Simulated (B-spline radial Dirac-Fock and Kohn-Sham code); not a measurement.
Mt⁷⁺: non-radiative channels of the L3 vacancy

System: the Mt⁷⁺ ion in the configuration [Rn] 5f14 6d2 (predicted ground configuration).

The computed values come from a B-spline atomic structure program: independent-particle rates on relativistic LDA orbitals of the hole state (multipoles up to L = 3, Coulomb Auger matrix elements, transition energies from Dirac-Fock). Kinetic energies are configuration averages from the vacuum level; the two-hole energies are estimated from single-hole states.

| transition | kinetic energy (eV) | width (meV) | share (%) |
| --- | --- | --- | --- |
| L3-M1M3 | 8865.3 | 190 | 3.4 |
| L3-M2M3 | 9346.6 | 327 | 5.8 |
| L3-M1M4 | 9598.6 | 47.7 | 0.8 |
| L3-M1M5 | 9991.8 | 115 | 2.0 |
| L3-M2M5 | 10480.6 | 77.9 | 1.4 |
| L3-M3M3 | 11575.6 | 316 | 5.6 |
| L3-M3M4 | 12323.5 | 366 | 6.5 |
| L3-M3M5 | 12722.0 | 414 | 7.3 |
| L3-M4M5 | 13456.4 | 910 | 16.1 |
| L3-M5M5 | 13851.5 | 543 | 9.6 |
| L3-M2N3 | 14416.3 | 59.8 | 1.1 |
| L3-M3N1 | 15761.7 | 53.5 | 0.9 |
| L3-M3N2 | 15998.0 | 82.4 | 1.5 |
| L3-M3N3 | 16639.0 | 142 | 2.5 |
| L3-M3N4 | 17003.4 | 93.0 | 1.6 |
| L3-M3N5 | 17110.9 | 104 | 1.8 |
| L3-M4N3 | 17392.9 | 60.2 | 1.1 |
| L3-M5N3 | 17782.8 | 76.3 | 1.3 |
| L3-M4N5 | 17865.6 | 161 | 2.8 |
| L3-M5N4 | 18147.9 | 193 | 3.4 |
| L3-M5N5 | 18256.8 | 222 | 3.9 |
| L3-M5N6 | 18737.0 | 65.3 | 1.2 |
| L3-M5N7 | 18770.3 | 53.7 | 0.9 |
| L3-M5O5 | 19440.8 | 51.3 | 0.9 |

The listed channels hold 83 % of the non-radiative rate. Summed by principal shells, of 5.66 eV in all: LMM 59.6 %, LMN 28.2 %, LMO 6.8 %, LNN 3.0 %, LNO 1.4 %, LMP 0.7 %.
